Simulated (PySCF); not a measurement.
# SMILES O=CO[C@]1(S(=O)(=O)O)CO1, C$_{3}$H$_{4}$O$_{6}$S

Cartesian coordinates in Å; atom numbers follow the order of the lines, from 1:
```xyz
14

O    -0.7372   -0.0764   -2.0962
C    -1.5968   -0.1618   -1.2728
O    -1.4623    0.0761    0.0328
C    -0.1771    0.3308    0.4928
S     1.0082   -0.9941    0.0349
O     1.9186   -1.1367    1.1147
O     0.2250   -2.1119   -0.3816
O     1.7870   -0.3632   -1.1722
C     0.0462    1.1043    1.7055
O     0.3328    1.6002    0.4164
H    -2.6430   -0.4271   -1.4738
H     1.1947   -0.2567   -1.9331
H     0.9068    0.8539    2.3126
H    -0.8035    1.5623    2.1977
```

Computed with GIAO B97-2/pcSseg-1 magnetisability, rotational g tensor and spin-rotation constants, non-relativistic, gas phase (PySCF). Geometry: GFN2-xTB.

(1) How diamagnetic is it, and how anisotropic?

(2) Split it along the inertial axes a, b, c into diamagnetic and paramagnetic parts about the centre of mass, with the quadrupole moment.

(3) And the rotational g tensor?

## Answers

(1) Isotropic -1254 × 10⁻³⁰ J/T², or -75.5 × 10⁻⁶ cm³/mol; principal values -1355, -1254, -1153 × 10⁻³⁰ J/T², anisotropy 175 × 10⁻³⁰ J/T² (root of half the summed squared differences of the principal values). The susceptibility is in cgs units.

(2) 
| axis | χ (10⁻⁶ cm³/mol) | diamagnetic (10⁻⁶ cm³/mol) | paramagnetic (10⁻⁶ cm³/mol) | summed x² of all electrons (Å²) | quadrupole Θ (D Å) |
| --- | --- | --- | --- | --- | --- |
| a | -80.2 | -806.7 | 726.5 | 154.7 | -1.70 |
| b | -70.5 | -904.7 | 834.2 | 131.6 | +6.08 |
| c | -75.9 | -1214.5 | 1138.6 | 58.6 | -4.39 |

Anisotropies 2χaa − χbb − χcc = -14.0 and 2χbb − χaa − χcc = +15.1 × 10⁻⁶ cm³/mol. Θ is traceless in Buckingham's convention.

(3) 
```tsv
axis	rotational constant (GHz)	g	nuclear part	electronic part
a	1.6460	-0.0227	0.5391	-0.5618
b	1.4088	-0.0289	0.5232	-0.5521
c	1.0241	-0.0154	0.5324	-0.5478
```
Asymmetric top; isotopes 12C, 1H, 16O, 32S; no vibrational averaging.

The PySCF run behind this (14 atoms in its input) needed 39 s on one thread of Arm Neoverse V1, with a peak memory of 0.87 GiB. The host was shared with other jobs, which can slow a run.
